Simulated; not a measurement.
Fractional charge and spin in the 7s shell of meitnerium: the spin-up occupation runs from 0 to 1 and the spin-down occupation from 0 to 1; the fullest corner is Mt, [Rn] 5f14 6d(up 3.5, down 3.5) 7s(up 1, down 1). Method: scalar-relativistic Kohn-Sham, PBE, spin-polarised, spherical densities, point nucleus; computed with a radial shooting solver on a logarithmic mesh with Libxc functionals. Energy (eV) minus the two flat planes that join the four corners (they meet along the diagonal where the two added fractions sum to one electron); zero is where a piecewise linear energy would lie.

down \ up       0     0.5       1
0           0.000  -0.992   0.000
0.5        -0.992   0.180  -0.906
1           0.000  -0.906   0.000

Corners above the fullest one (they belong to Mt+ and the next ion): (up 1, down 0) 11.760 eV, (up 0, down 1) 11.760 eV, (up 0, down 0) 31.841 eV. With half an added electron in each spin the energy lies 0.180 eV from the planes, and with half an added electron in spin up alone -0.992 eV. The planes are only a guide here: the flat-plane condition holds for ground states with one frontier orbital, while this shell lies below other occupied shells, so the corners above the fullest one are inner-hole states and not the ground states of those ions.

Run times: 6 timed runs behind this took 0.42 to 3.8 s of wall time each (median 0.45 s), on one thread (processor not recorded).
